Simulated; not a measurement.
Computed with an electronic-structure code on PBE0-D4/def2-TZVP structures; ΔE is electronic, products minus reactants. CCSD(T)/CBS is the MP2 limit (def2-TZVPP, def2-QZVPP) plus CCSD(T) − MP2 in def2-TZVPP, frozen cores. This one scheme is used for every species. DFT in def2-TZVPP. B3LYP here is the variant with VWN-RPA as its local correlation; programs differ in this. Each species was taken in one conformer, which may not be the lowest.

Reaction (silylene formation by 1,1-elimination): `CO[SiH2]S[SiH2]O` → `O[SiH]` + `CO[SiH2]S`

| level | ΔE (kcal/mol) | difference from CCSD(T)/CBS |
| --- | --- | --- |
| r2SCAN-D4 | 69.8 | 4.2 |
| B3LYP-D4 | 63.9 | -1.7 |
| B2PLYP | 62.2 | -3.4 |
| PBE | 61.2 | -4.4 |
| r2SCAN | 68.8 | 3.2 |
| PBE0 | 64.8 | -0.8 |
| B3LYP | 57.8 | -7.8 |
| HF/def2-TZVPP | 59.6 | -6.0 |
| MP2/def2-TZVPP | 69.0 | 3.4 |
| SCS-MP2/def2-TZVPP | 65.1 | -0.5 |
| CCSD/def2-TZVPP | 62.3 | -3.3 |
| CCSD(T)/def2-TZVPP | 63.6 | -2.0 |
| HF/def2-QZVPP | 59.3 | -6.3 |
| MP2/def2-QZVPP | 70.1 | 4.5 |
| SCS-MP2/def2-QZVPP | 66.3 | 0.7 |
| MP2/CBS(def2) | 71.0 | 5.4 |
| CCSD(T)/CBS | 65.6 | 0 |

Largest T1 diagnostic among the species: 0.016.

From PBE to PBE0 (25 % exact exchange), in def2-TZVPP and without D4, ΔE moves by +3.6 kcal/mol. In def2-TZVPP, CCSD(T) changes the Hartree–Fock value by +4.0 kcal/mol (the triples alone add +1.3 kcal/mol) and MP2 changes it by +9.5 kcal/mol.

CCSD(T)/CBS has its own doubt, a few kJ/mol and more with outer-core shells, so smaller differences from it don't rank the levels.

Wall times of runs on species here (4 to 14 atoms): PBE0-D4/def2-TZVPP single point (3 runs), 0.3 to 3.6 s each on 2 to 4 threads, plus one NVIDIA H100 GPU for one of the runs; PBE0-D4/def2-TZVP vibrational analysis (2 runs), 6 to 42 s each on 2 to 4 threads, plus one NVIDIA H100 GPU for one of the runs. They ran on AMD EPYC 7R13 or Arm Neoverse V2. The hosts and some GPUs were shared, so the times are rough. The program was a development build.
